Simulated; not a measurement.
`[BH2][AlH][CH2][SiH3]` + `BN` → `BNB` + `[AlH2][CH2][SiH3]` at 700 K and 1 bar (cleavage of the B–Al bond).

Isolated molecules relaxed with PBE0-D4/def2-TZVP; ΔE leaves out vibrations. CBS: MP2 limit from def2 TZ/QZ plus the TZ coupled-cluster correction, frozen cores. This one scheme is used for every species. Each species was taken in one conformer, which may not be the lowest.

```tsv
species	CCSD(T)/CBS energy (Eh)	H − E (kJ/mol)	S (J/(mol·K))
`[BH2][AlH][CH2][SiH3]`	-598.70247	294.4	516.3
`BN`	-81.93499	163.7	282.2
`BNB`	-107.34560	208.9	334.7
`[AlH2][CH2][SiH3]`	-573.34237	242.4	441.9
```

H − E and S are ideal-gas, rigid-rotor, harmonic terms from PBE0-D4/def2-TZVP, for one conformer and one mirror image of each species. 1 Eh = 2625.50 kJ/mol, R = 8.31446 J/(mol·K).

By hand: ΔE, ΔH, ΔS and ΔG.

ΔE = (-107.34560) + (-573.34237) − (-598.70247) − (-81.93499) = -0.05051 Eh = -132.6 kJ/mol. Δ(H − E) = 208.9 + 242.4 − 294.4 − 163.7 = -6.8, so ΔH = -139.4 kJ/mol. ΔS = 334.7 + 441.9 − 516.3 − 282.2 = -21.9 J/(mol·K). ΔG = -139.4 − 700 × (-21.9)/1000 = -124.1 kJ/mol.

By hand: the equilibrium constant, and the temperature at which ΔG would vanish if ΔH and ΔS stayed fixed.

log₁₀ K = −ΔG/(RT ln 10) = 9.3. ΔG = 0 at ΔH/ΔS = 6365 K, far beyond where these terms or the molecules hold.

ΔH outweighs TΔS. A doubt of 5 kJ/mol in ΔE shifts log₁₀ K by 0.4 here. Other conformers and mirror images would add mixing entropy, several J/(mol·K) or more a flexible species. Modes under 60 cm⁻¹, often nearly free rotors, make the harmonic entropy too high. These are equilibria of isolated gas molecules and say nothing of rates. Largest T1 diagnostic: 0.012 (customary marks: 0.02 for closed shells, 0.045 for open ones).

Wall times of runs on species here (6 to 12 atoms): PBE0-D4/def2-TZVP relaxation (4 runs), 3.3 to 26 s each; PBE0-D4/def2-TZVP vibrational analysis (4 runs), 9 s to 3.5 min each. They ran on 2 threads of Arm Neoverse V2 or Intel Xeon 6975P-C (where recorded). Some hosts were shared, so the times are rough. The program was a development build.
